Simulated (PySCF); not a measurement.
Input for PySCF:
```python
from pyscf import gto, scf, dft

mol = gto.M(
    atom='''
F    -1.556998   -1.012065    0.073744
C    -0.850154    0.027100    0.006400
F    -1.490798    1.105349   -0.098398
Br    0.929460   -0.028633    0.005242
''',
    basis='6-31g',
    charge=1,
    spin=0,
    verbose=4,
)

mf = dft.RKS(mol)
mf.xc = 'pbe'
mf.kernel()
```

Question: What Mulliken (on the basis functions themselves) charges in atom order does PBE/6-31G (PySCF) give?

Answer: F1 -0.02, C2 0.32, F3 -0.02, Br4 0.71

Question: What number of basis functions does PBE/6-31G give?

Answer: 54

Question: Predict the HOMO-LUMO gap from PBE/6-31G.

Answer: 3.78 eV

Question: Give the nuclear repulsion energy at the level PBE/6-31G.

Answer: 252.6302 Eh

Question: Predict the total energy from PBE/6-31G.

Answer: -2810.4912 Eh

Question: Predict the HOMO energy from PBE/6-31G.

Answer: -15.11 eV
